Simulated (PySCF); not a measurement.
`InChI=1S/C4H5I/c1-2-3-4-5/h3H,1,4H2`: shieldings with and without spin–orbit coupling

Numbering as in the mapped SMILES `[CH2:1]=[C:2]=[CH:3][CH2:4][I:5]`. Each H is labelled by its parent atom.

[PySCF 2.14.0: GIAO shieldings; PBE0/pcJ-1 (dyall-v2z on I), no solvent, finite nuclei, PBE0-D3(BJ)/def2-SVP geometry]

Equivalent atoms are averaged.

Isotropic shieldings, without relativity:
```tsv
atoms	σ (ppm)
I5	3656
C1	102.2
C2	-42.7
C3	86.1
C4	157.0
H(C1)	26.20
H(C3)	25.83
H(C4)	27.82
```

(1) Give the shieldings of the two-component calculation and the changes.

(2) How much does spin–orbit coupling lower the total energy, and what happens to the HOMO–LUMO gap?

Results:

(1) 
| atoms | place against the nearest atom past Zn | scalar change | spin change | σ, full (ppm) |
| --- | --- | --- | --- | --- |
| I5 | itself | -88 | +1367 | 4936 |
| C1 | 4 bonds away | +0.2 | +1.2 | 103.6 |
| C2 | 3 bonds away | -0.2 | +1.5 | -41.4 |
| C3 | 2 bonds away | -0.4 | +1.4 | 87.2 |
| C4 | bonded | -3.6 | +32.3 | 185.7 |
| H(C1) | 5 bonds away | 0.00 | +0.07 | 26.26 |
| H(C3) | 3 bonds away | -0.03 | -0.07 | 25.73 |
| H(C4) | 2 bonds away | -0.05 | -0.28 | 27.48 |

Scalar change: spin-free X2C less non-relativistic. Spin change: spin–orbit X2C less spin-free X2C; at a heavy nucleus it also holds the spin-dependent field terms, which shield all compounds of the element alike (a few ppm at F already). Among H and C the largest spin change is at C4 (bonded): shielded by 32.3 ppm, so its chemical shift falls against a spin-free estimate.

(2) With screened-nuclear spin–orbit coupling the energy falls by 33.6 eV, nearly all of it in the cores of the heavy atoms; the gap goes from 5.80 to 5.56 eV.

Timing: 3 timed runs behind this (PBE0/pcJ-1 I:dyall-v2z NMR shielding; inputs of 10 atoms) needed 57 s to 3.4 min of wall time each, on one thread of Arm Neoverse V2. The hosts were shared, so the times are rough.
